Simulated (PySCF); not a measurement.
Ligand series L-Au-X. Gas-phase values, no solvent. One relaxed conformer stands for each flexible species; it need not be the lowest. Multiplicities are imposed; where one is given, others were not computed.

The dipole moment from two functionals at the same geometries (PBE-D3(BJ)/def2-SVP), both in PySCF: PBE-D3(BJ)/def2-TZVP and B3LYP-D3(BJ)/def2-TZVP. B3LYP has the VWN-RPA correlation part, as in Gaussian. 

```json
[
 {"species": "L = CO, X = H", "PBE-D3(BJ)/def2-TZVP (D)": "2.17", "B3LYP-D3(BJ)/def2-TZVP (D)": "2.35"},
 {"species": "L = CO, X = CN ([Au(CO)(CN)])", "PBE-D3(BJ)/def2-TZVP (D)": "6.04", "B3LYP-D3(BJ)/def2-TZVP (D)": "6.45"},
 {"species": "L = CNH, X = CH3 ([Au(CNH)(CH3)])", "PBE-D3(BJ)/def2-TZVP (D)": "5.42", "B3LYP-D3(BJ)/def2-TZVP (D)": "5.80"},
 {"species": "L = CNH, X = H", "PBE-D3(BJ)/def2-TZVP (D)": "6.06", "B3LYP-D3(BJ)/def2-TZVP (D)": "6.34"}
]
```

Over these rows, drawn at random from the members with no instability flagged (it was tested for open shells, ions and some series alone), PBE minus B3LYP-D3(BJ): mean -0.31 D, from -0.41 D to -0.18 D.
